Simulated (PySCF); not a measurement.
Finite-field polarisability of S⁺ (sulfur, charge +1)

[Ne] 3s2 3p3, high-spin 4S determinant. Computed with PySCF 2.14 in aug-cc-pV(T+d)Z with one added diffuse shell each of s, p, d, f type (7s6p5d3f, 71 functions), with no relativity, point nucleus. Frozen: [Ne]. Energy changes in a uniform field (μhartree):

```tsv
axis	F (au)	HF	MP2	CCSD	CCSD(T)
x	0.0043	-101.042	-98.109	-97.788	-97.749
x	0.0086	-404.258	-392.537	-391.248	-391.091
```

Question: Derive α along x at CCSD(T) from the two fields.

Answer: With ΔE = −αF²/2 − γF⁴/24, α = −(16 ΔE(F) − ΔE(2F))/(6F²) = 10.57 bohr³.

Question: And the mean polarisability at each level?

Answer: HF 10.93, MP2 10.61, CCSD 10.58, CCSD(T) 10.57 bohr³.

The same two fields give the second hyperpolarisability, to two digits from the fit; its basis error is larger: HF 530, MP2 580, CCSD 560, CCSD(T) 570 au.
